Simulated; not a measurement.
All-electron atom: Er4+ in [Xe] 4f9 5d1 (not the ground configuration).

Calculated with a radial shooting solver on a logarithmic mesh with Libxc functionals: scalar-relativistic Kohn-Sham, LDA (Slater exchange, Perdew-Wang correlation), spin-polarised, spherical densities, finite nucleus; open shells are filled with parallel spins first (spin-orbit coupling, left out, can overturn this in heavy ions); Fermi nuclear charge, rms radius 5.2516 fm.

Energy parts (eV):
part                      energy
total                 -355730.79
kinetic                385523.09
electron-nucleus      -869184.10
Hartree                135197.71
exchange-correlation    -7267.49

Orbitals (lengths in bohr, moments of r in powers of bohr; <r^-3> diverges for s and p1/2):
orbital  occ.  eigenvalue (eV)  <r^-3>
1s down     1        -57373.47       -
1s up       1        -57373.47       -
2s up       1        -9694.441       -
2s down     1        -9694.268       -
2p up       3        -8586.669   14300
2p down     3        -8586.537   14300
3s up       1        -2225.795       -
3s down     1        -2223.219       -
3p up       3        -1888.710    3077
3p down     3        -1886.146    3082
3d up       5        -1465.017   408.5
3d down     5        -1462.999   409.3
4s up       1        -493.0597       -
4s down     1        -487.9933       -
4p up       3        -381.5081   707.7
4p down     3        -376.5510   705.8
4d up       5        -231.8502   79.81
4d down     5        -227.0298   79.43
5s up       1        -105.1437       -
5s down     1        -102.5761       -
5p up       3         -76.2850   111.7
5p down     3         -74.1232   108.7
4f up       7         -66.8290   12.65
4f down     2         -62.3060   12.43
5d up       1         -41.2746   7.905
5d down     0         -39.7476   7.564

The highest occupied level is 5d up at -41.275 eV. Summed over all electrons, <r^2> = 32.11 bohr^2, which gives a Langevin (diamagnetic) susceptibility term of -25.4 x 10^-6 cm^3/mol. The electron density at the nucleus is 9.16e+05 e/bohr^3 (large components only). The spin density at the nucleus is -3.60 e/bohr^3 (1s -0.04, 2s -2.04, 3s -16.65, 4s 4.69, 5s 10.44). The density falls to 0.001 e/bohr^3 at r = 3.15 bohr.

The calculation behind this needed 0.32 s on one thread (processor not recorded).
